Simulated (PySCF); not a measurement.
# How the method changes the constants of HAt

State: singlet, closed shell. Set-up: basis H x2c-TZVPPall, At x2c-TZVPPall; spin-free X2C with a Gaussian nucleus; PySCF 2.14. De refers to H + At in their high-spin ground configurations, without counterpoise correction. A positive dipole means H(−)At(+).

| Level | Re (Å) | ωe (cm⁻¹) | De (eV) | μ (D) |
| --- | --- | --- | --- | --- |
| RHF | 1.685 | 2280 | 1.98 | -0.16 |
| RHF-MP2 | 1.680 | 2244 | 3.06 | n/a |
| RHF-SCS-MP2 | 1.685 | 2219 | 3.08 | n/a |
| RHF-CCSD | 1.690 | 2182 | 3.05 | n/a |
| RHF-CCSD(T) | 1.693 | 2159 | 3.12 | n/a |
| PBE | 1.711 | 2112 | 3.19 | -0.10 |
| BP86 | 1.712 | 2106 | 3.31 | -0.11 |
| r²SCAN | 1.697 | 2177 | 3.16 | -0.14 |
| TPSSh | 1.700 | 2169 | 3.25 | -0.08 |
| r²SCANh | 1.693 | 2197 | 3.12 | -0.15 |
| PBE0 | 1.696 | 2189 | 3.09 | -0.14 |
| HSE06 | 1.699 | 2178 | 3.10 | -0.13 |
| MN15 | 1.686 | 2202 | 3.05 | -0.08 |

Task: Which functional lies closest to RHF-CCSD(T) in De, which farthest, and by how much do they differ from it?

Result: Closest is r²SCANh (+0.0 pm in Re, +1.8 % in ωe, +0.00 eV in De against RHF-CCSD(T) in the same basis), farthest BP86 (+1.9 pm in Re, -2.5 % in ωe, +0.19 eV in De). CCSD(T) converges more slowly with the basis than the functionals do and binds too weakly in this one, so the order can change at the basis-set limit.

Task: What does a quarter of exact exchange do here, going from PBE to PBE0?

Result: PBE0 less PBE: -1.5 pm in Re, +3.6 % in ωe, -0.10 eV in De. Exact exchange removes part of the self-interaction that spreads semilocal densities, and in most molecules shortens and stiffens the bond and lowers De.

Task: What does second-order correlation do here, going from RHF to RHF-MP2?

Result: RHF-MP2 less RHF: -0.5 pm in Re, -1.6 % in ωe, +1.08 eV in De. Correlation nearly always deepens the well. The bond shortens, as in weak, metallic or heavy-atom bonds, where dispersion and the correlation of outer-core electrons pull the atoms together.

Correlated steps freeze 34 core orbitals. Spin–orbit coupling is left out, which matters for elements this heavy, above all for dissociation energies. Where the molecule has an RHF reference, its open-shell atoms are computed with UHF.

The whole job (state search and all levels along the bond) took about 5.9 min on 2 threads of Arm Neoverse V2 (shared host), peak memory 2.5 GiB.
